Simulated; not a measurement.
Input (MP2/def2-TZVP):

Input:
```yaml
crystal:
  periodic: [false, false, false]
  atoms:
    - {symbol: O, position_ang: [-0.00000000, -0.00000000, -1.58507744]}
    - {symbol: Te, position_ang: [0.00000000, 0.00000000, 0.24385807]}
basis:
  gaussian:
    orbitals: def2-TZVP
magnetization: {spin_polarized: true, initial_magnetization: 2}
correlation: {method: mp2, electrons: outside_noble_gas}
relax: {f_tol: 0.003, max_steps: 100}
```

From its output:

```
these checks for a lower state are left out or cut short: starts, cluster_reference, orbital_swaps, neighbouring_geometries, increment
integrals: 0.03 GiB planned
741 factors; integrals over basis functions are off by at most 3.0e-4 eV
mean field: 0.20 GiB planned
mean field evaluation 1952: about -9302.1879 eV, gradient 2.7e-2 eV
mean field -9302.18834169 eV, -341.8491163074 hartree, gradient 2.3e-8 eV, S^2 2.063378; 1 other end points of the search recorded, 0 dependent functions left out
10 core orbitals not correlated
reference -9302.18834169 eV, -341.8491163074 hartree; 7, 5 occupied and 64, 66 virtual orbitals, 741 factors
densities: 0.19 GiB planned
second order -9.49381015 eV of doubles, -0.00000000 eV of singles
the calculation of the forces begins
relax step  69: F+E_penalty+E_count = -9311.68215184 eV  Δ(F+E_penalty+E_count) = +9.867e-2 eV  max|allowed force component| = 1.086e2 eV/Å  Δτ_max = 0.0000 Å  (211 SCF iters, rejected (line search))
Unfinished report: …
this run last wrote the structure of step 47 to input.runs//last_step.txt
Error: geometry relaxation stalled after 69 steps at max|allowed force component| = 2.42e0 eV/Å: a line search along the steepest descent rejected every trial down to a displacement of 9.8e-6 Å, where the energy changed by +9.87e-2 eV against the -4.73e-5 eV the forces predict — the energy disagrees with the forces at that scale, which further steps cannot mend; in a Gaussian basis set `accuracy: high`, else tighten `scf.convergence` (under a hybrid functional on plane waves `scf.exx.energy_threshold` too), narrow the smearing (`scf.occupations.width`), refine the k-mesh (`kpoints`) and, where the input allows it, the basis (`basis.ecutwfc`)
```

The run did not converge; its last values are not results.
